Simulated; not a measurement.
`O[SiH2]N[SiH2]F`. Total charge 0; spin multiplicity 1.

```
atom   x (Å)   y (Å)   z (Å)
  O1   2.346  -0.870   0.403
 Si2   1.239   0.341   0.480
  N3  -0.040   0.166  -0.667
 Si4  -1.709  -0.020  -0.358
  F5  -2.478   1.381  -0.276
  H6   2.042  -1.765   0.562
  H7   0.560   0.389   1.800
  H8   2.038   1.556   0.212
  H9   0.220   0.265  -1.640
 H10  -2.340  -0.765  -1.472
 H11  -1.878  -0.677   0.956
```

(1) What are the harmonic wavenumbers in cm⁻¹ at PBE0-D4/def2-TZVP (finite differences of forces, unscaled)? (An estimate is asked.)

(2) Is this a minimum?

(3) Give the ideal-gas thermochemistry at 298.15 K and 1 bar (rigid rotor, harmonic oscillator; point group C1, symmetry number 1).

Results:

(1) Computed: 53, 57, 190, 223, 284, 334, 468, 596, 599, 734, 785, 836, 850, 870, 912, 916, 945, 956, 965, 980, 1208, 2227, 2250, 2262, 2264, 3594, 3919.

(2) Yes, all 27 modes are real.

(3) Zero-point energy 181.1 kJ/mol; H(298) − E = 203.6 kJ/mol; entropy 364.1 J/(mol·K), of which translation 167.6, rotation 114.8, vibration 81.7; G(298) − E = 95.1 kJ/mol. Modes under 100 cm⁻¹ are hindered rotations or soft bends, so the harmonic entropy is rough.

Wall times of runs on this molecule (11 atoms): PBE0-D4/def2-TZVP relaxation, 32 s; PBE0-D4/def2-TZVP vibrational analysis, 2.5 min. They ran on 4 threads of Arm Neoverse V1. The hosts were shared, and the program was a development build.
